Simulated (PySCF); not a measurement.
**Static response to an electric field**

Compound: C₃H₁₁ClOSi₂.
Geometry (GFN2-xTB, Å), atoms numbered from 1 in this order:
```
atom  x, y, z in Å
C1     2.6116    0.3091    0.1726
Si2    1.6389   -0.2039   -1.3718
O3     0.0750   -0.4648   -0.9641
Si4   -1.3727   -0.0886   -0.3591
C5    -2.0576   -1.6043    0.5478
C6    -1.1727    1.3427    0.9005
Cl7   -0.4357    2.7538    0.0985
H8     3.6730    0.3952   -0.0403
H9     2.4948   -0.4143    0.9761
H10    2.2742    1.2729    0.5455
H11    2.0496   -1.5127   -1.8818
H12    1.6529    0.8433   -2.3924
H13   -2.2026    0.3723   -1.4719
H14   -2.1461   -2.4446   -0.1325
H15   -1.4120   -1.9124    1.3656
H16   -3.0426   -1.4075    0.9581
H17   -2.1210    1.6838    1.3081
H18   -0.5158    1.0865    1.7295
```

Level: CAM-B3LYP/def2-SVPD (PySCF), static field, nuclei fixed, core orbitals frozen in the response. The polarisability tensor in these axes (au):

```
x   104.02   5.52  -3.36
y     5.52 107.51  -0.30
z    -3.36  -0.30  95.17
```

Task: What are the eigenvalues, a third of the trace, and Δα (Δα² = ½Σ(αi − αj)² over the three pairs)?

Result: Principal values 93.84, 100.99 and 111.86 au; mean 102.23 au = 15.15 Å³ = 16.86 × 10⁻⁴⁰ C²·m²/J; Δα = 15.72 au (15 % of the mean).

Task: What is the dipole moment, and where does it point?

Result: (-0.42, -1.36, 1.51) D, 2.08 D in size, pointing from the negative to the positive side. Measured along this direction, the outermost atoms are H12 at the negative end and H15 at the positive end.

Task: In a dilute gas of rigid molecules at 350 K, how does the orientational term μ²/3kT compare with the electronic polarisability?

Result: In Gaussian units μ²/3kT = 29.80 Å³ against 15.15 Å³, a ratio of 1.97; the Debye molar polarisation (4π/3)N_A(α + μ²/3kT) is 113.4 cm³/mol, leaving out the vibrational part.

Task: What molar refraction does this α imply?

Result: Lorentz–Lorenz: R = (4π/3)N_A α = 2.5225 cm³/(mol·Å³) × 15.15 Å³ = 38.2 cm³/mol, in the limit of long wavelengths.

Task: Give the eigenvalues of the traceless quadrupole moment Θ = ½Σq(3rr − r²1), origin at the centre of nuclear charge.

Result: -7.79, -0.16, 7.95 D·Å. The values depend on the origin, since the dipole doesn't vanish. The electronic extent ⟨r²⟩ about the same centre is 1645 bohr², a root-mean-square distance of 2.37 Å for the 82 electrons.

The structure is a single GFN2-xTB conformer in the gas phase; no vibrational or solvent corrections.

Cost: the TDDFT CAM-B3LYP/def2-SVPD run behind this (18 atoms in its input) needed 2.4 min of wall time on one thread of Intel Xeon at 2.5 GHz, with a peak memory of 1.1 GiB. The host was shared with other jobs.
